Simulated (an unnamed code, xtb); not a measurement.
Molecule: B2H4, net charge -1, doublet state. It need not be the lowest isomer of its formula. SMILES: B[BH2-]

Atoms: B1, B2, H3, H4, H5, H6. Bonds: B1-B2, B1-H3, B1-H4, B2-H5, B2-H6.

Optimised bond lengths (Å) and angles (degrees) at several levels: GFN-FF with xtb; GFN2-xTB with xtb; B3LYP-D3(BJ)/def2-TZVP with the unnamed code; PBE0/def2-TZVP with the unnamed code; MP2/def2-TZVP with the unnamed code.

```json
[
 {"coordinate": "B1-B2", "GFN-FF": "1.647", "GFN2-xTB": "1.583", "B3LYP-D3(BJ)/def2-TZVP": "[?]", "PBE0/def2-TZVP": "1.642", "MP2/def2-TZVP": "1.646"},
 {"coordinate": "B1-H3", "GFN-FF": "1.188", "GFN2-xTB": "1.228", "B3LYP-D3(BJ)/def2-TZVP": "[?]", "PBE0/def2-TZVP": "1.224", "MP2/def2-TZVP": "1.219"},
 {"coordinate": "B2-B1-H3", "GFN-FF": "122.9", "GFN2-xTB": "125.2", "B3LYP-D3(BJ)/def2-TZVP": "[?]", "PBE0/def2-TZVP": "123.7", "MP2/def2-TZVP": "123.4"},
 {"coordinate": "H3-B1-H4", "GFN-FF": "114.2", "GFN2-xTB": "109.7", "B3LYP-D3(BJ)/def2-TZVP": "[?]", "PBE0/def2-TZVP": "112.7", "MP2/def2-TZVP": "113.2"}
]
```

### Question
Fill in the missing entries.

### Answer

- B1-B2, B3LYP-D3(BJ)/def2-TZVP: 1.641
- B1-H3, B3LYP-D3(BJ)/def2-TZVP: 1.220
- B2-B1-H3, B3LYP-D3(BJ)/def2-TZVP: 123.6
- H3-B1-H4, B3LYP-D3(BJ)/def2-TZVP: 112.7
